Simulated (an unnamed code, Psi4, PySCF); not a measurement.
C₄H₁₀O, triplet, at the geometry of the source list (a higher spin typed on purpose: for a closed-shell molecule this is an excited state). Base run: HF/6-31G** (PySCF).

Here is a job for PySCF.
```python
from pyscf import gto, scf

mol = gto.Mole()
mol.atom = '''
    C     2.339900    0.291400   -0.078900
    C     0.853700    0.582300    0.052700
    O     0.206700   -0.589600    0.500700
    C    -1.181200   -0.458100    0.703200
    C    -1.998700   -0.475000   -0.587900
    H     2.740800   -0.026800    0.878800
    H     2.494900   -0.505000   -0.800500
    H     2.864000    1.183400   -0.410100
    H     0.683800    1.396600    0.777000
    H     0.449600    0.903500   -0.918500
    H    -1.392400    0.463200    1.268200
    H    -1.454800   -1.317800    1.321400
    H    -3.058100   -0.487500   -0.347600
    H    -1.755200   -1.363800   -1.163600
    H    -1.793000    0.403100   -1.195000
'''
mol.basis = '6-31g**'
mol.charge = 0
mol.spin = 2
mol.verbose = 4
mol.build()

mf = scf.UHF(mol)
mf.kernel()
```

The same geometry, method and basis name were run in the unnamed code and Psi4 and PySCF, at each program's defaults and at the settings that a row names. The base is PySCF at its defaults. Differences at the defaults can come from grids, fitting, cores and function types together.

```csv
code and settings,ΔE vs base (µEh),basis functions,E (Eh),SCF cycles,dipole (D)
"PySCF, defaults (exact integrals, spherical functions)",0.0,120,-231.82944,27,0.84
"Psi4, defaults (density fitting with its default set, Cartesian functions)",-835,125,-231.83027,20,0.79
"unnamed code, defaults (factorised integrals, Cartesian functions)",-969,125,-231.83041,-,-
"PySCF, density fitting with def2-universal-jkfit",101,120,-231.82934,27,0.84
"Psi4, exact integrals, spherical functions",0.0,120,-231.82944,28,0.84
"unnamed code, high accuracy, Cartesian functions as the basis file defines them",-977,125,-231.83041,-,-
```

Open shells are given as the SCF converged; they aren't shown to be the lowest states, and a large step between rows can be another state.
